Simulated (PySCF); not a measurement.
A mixed set of molecules.

All values: PBE0/pcSseg-1 (PySCF) at GFN2-xTB geometries, gas phase, one conformer each.

**Question.** Rank by the lowest Hirshfeld charge on any atom, lowest value first.
A. `N#C[SiH2]CCN[SiH2]F`
B. `C#C[Si@]1([SiH3])CCN1`
C. `C#C[Si@@]1(N)CC[SiH2]1`
D. `[SiH3]N[SiH2]SC1CC1`

**Answer.** D (-0.332 e), C (-0.317 e), B (-0.253 e), A (-0.241 e).

**Question.** Rank by LUMO energy, highest first.
A. `C#C[Si@](N)([SiH3])C=C`
B. `C1[SiH2][Si@@](N)(C#C)C1`
C. `C#C[Si@]1([SiH3])CCN1`
D. `[SiH3]N[SiH2]SC1CC1`

**Answer.** D (-0.17 eV), A (-0.45 eV), B (-0.58 eV), C (-0.81 eV).

**Question.** Rank by dipole moment, lowest first.
A. `[CH:1]#[C:2][Si@:3]([NH2:4])([SiH3:5])[CH:6]=[CH2:7]` with C2–Si3–N4–H 65° and -73°, C2–Si3–C6–C7 73°
B. `[CH:1]#[C:2][Si@@:3]1([NH2:4])[CH2:5][CH2:6][SiH2:7]1` with C2–Si3–N4–H 36° and 178°, C2–Si3–C5–C6 112°, Si3–C5–C6–Si7 11°, C5–C6–Si7–Si3 -9°, C2–Si3–Si7–C6 -101°
C. `[N:1]#[C:2][SiH2:3][CH2:4][CH2:5][NH:6][SiH2:7][F:8]` with C2–Si3–C4–C5 55°, Si3–C4–C5–N6 58°, C4–C5–N6–Si7 -133°, C5–N6–Si7–F8 178°
D. `C#C[Si@]1([SiH3])CCN1`

**Answer.** D (0.86 D), A (1.14 D), B (1.31 D), C (4.17 D).

All values together:

```csv
SMILES,formula,μ (D),HOMO (eV),LUMO (eV),lowest IAO charge (e),highest IAO charge (e),lowest Hirshfeld charge (e),highest Hirshfeld charge (e)
C#C[Si@]1([SiH3])CCN1,C4H9NSi2,0.86,-6.62,-0.81,-0.678 (N),+0.891 (Si),-0.253 (N),+0.350 (Si)
C#C[Si@](N)([SiH3])C=C,C4H9NSi2,1.14,-7.51,-0.45,-0.828 (N),+0.911 (Si),-0.315 (N),+0.345 (Si)
N#C[SiH2]CCN[SiH2]F,C3H9FN2Si2,4.17,-7.31,-0.39,-0.707 (N),+1.214 (Si),-0.241 (N),+0.455 (Si)
[SiH3]N[SiH2]SC1CC1,C3H11NSSi2,0.83,-6.78,-0.17,-0.946 (N),+0.846 (Si),-0.332 (N),+0.361 (Si)
C#C[Si@@]1(N)CC[SiH2]1,C4H9NSi2,1.31,-6.90,-0.58,-0.824 (N),+0.903 (Si),-0.317 (N),+0.349 (Si)
```

Conformers: `[CH:1]#[C:2][Si@:3]([NH2:4])([SiH3:5])[CH:6]=[CH2:7]` with C2–Si3–N4–H 65° and -73°, C2–Si3–C6–C7 73°; `[N:1]#[C:2][SiH2:3][CH2:4][CH2:5][NH:6][SiH2:7][F:8]` with C2–Si3–C4–C5 55°, Si3–C4–C5–N6 58°, C4–C5–N6–Si7 -133°, C5–N6–Si7–F8 178°; `[SiH3:1][NH:2][SiH2:3][S:4][CH:5]1[CH2:6][CH2:7]1` with Si1–N2–Si3–S4 -173°, N2–Si3–S4–C5 -174°, Si3–S4–C5–C6 -148°; `[CH:1]#[C:2][Si@@:3]1([NH2:4])[CH2:5][CH2:6][SiH2:7]1` with C2–Si3–N4–H 36° and 178°, C2–Si3–C5–C6 112°, Si3–C5–C6–Si7 11°, C5–C6–Si7–Si3 -9°, C2–Si3–Si7–C6 -101°.

Timing: 5 timed runs behind this (PBE0/pcSseg-1 NMR shielding; inputs of 16 to 18 atoms) needed 34 to 60 s of wall time each (median 46 s), on one thread of various Arm Neoverse processors. The hosts were shared, so the times are rough.
